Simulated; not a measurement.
C2H3N2, SMILES `C[N+]C#N` (excited singlet) (charge 1, multiplicity 1). This singlet is an excited state, 0.87 eV above the relaxed triplet at the level B3LYP/cc-pVTZ // B3LYP-D3(BJ)/def2-TZVP.

Cartesian coordinates (Å):
SMILES: [N+](C)C#N
```xyz
7

C     -0.8309     0.0960    -0.0032
N      0.4497     0.3193     0.4500
C      1.5109    -0.1954    -0.0213
N      2.5678    -0.6089    -0.3670
H     -1.4335    -0.1454     0.9104
H     -0.9788    -0.5783    -0.8418
H     -1.2853     1.1127    -0.1271
```
Charge +1, spin multiplicity 1.

Frozen-core energies in 6-31g from the program at a geometry from B3LYP-D3(BJ)/def2-TZVP; the HF reference has <S^2> = 0.00 (restricted, and unstable towards unrestricted orbitals) and the T1 diagnostic is 0.030.

| level | energy (Ha) |
|---|---|
| HF | -185.83500 |
| MP2 | -186.21791 |
| CCSD | -186.24386 |

Estimate the energies of CCSD(T), CCSDT, CCSDT(Q) and CCSDTQ, and give each level's difference from CCSDTQ.


```csv
level,energy (Ha),difference from CCSDTQ (mHa)
MP2,-186.21791,48.38
CCSD,-186.24386,22.44
CCSD(T),-186.26296,3.33
CCSDT,-186.26407,2.23
CCSDT(Q),-186.26668,-0.38
CCSDTQ,-186.26630,0.00
```
